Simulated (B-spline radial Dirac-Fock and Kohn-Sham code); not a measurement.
## Magnetic form factor of the 6d shell of Am⁺

System: Am⁺ in the configuration 1s2 2s2 2p6 3s2 3p6 3d10 4s2 4p6 4d10 4f14 5s2 5p6 5d10 5f5 6s2 6p6 6d2 7s1 (an excited configuration).

Level of theory: Dirac-Fock orbitals of the configuration average with a finite nucleus; a radial finite-basis atomic code. ⟨j_K⟩ is the integral of the 6d radial density with the spherical Bessel function j_K(4πsr), s = sin θ/λ.

```
s (Å⁻¹)     ⟨j0⟩     ⟨j2⟩     ⟨j4⟩
      0   1.0000   0.0000   0.0000
   0.07   0.7403   0.0972   0.0048
   0.08   0.6752   0.1190   0.0076
    0.1   0.5408   0.1601   0.0160
   0.13   0.3504   0.2058   0.0348
   0.16   0.1953   0.2254   0.0579
    0.2   0.0570   0.2143   0.0875
   0.26  -0.0295   0.1532   0.1131
   0.32  -0.0359   0.0852   0.1119
    0.4  -0.0091   0.0234   0.0849
    0.5   0.0155  -0.0052   0.0440
   0.63   0.0176  -0.0031   0.0098
   0.79   0.0052   0.0076  -0.0020
   0.99  -0.0024   0.0089   0.0017
   1.24  -0.0001   0.0026   0.0058
   1.56   0.0030  -0.0008   0.0036
```

Radial moments of the shell: ⟨r²⟩ = 8.350, ⟨r⁴⟩ = 119.8, ⟨r⁶⟩ = 2755 in powers of bohr.

Values without a named source are computed, but for edge energies of neutral atoms, which are taken from tables.
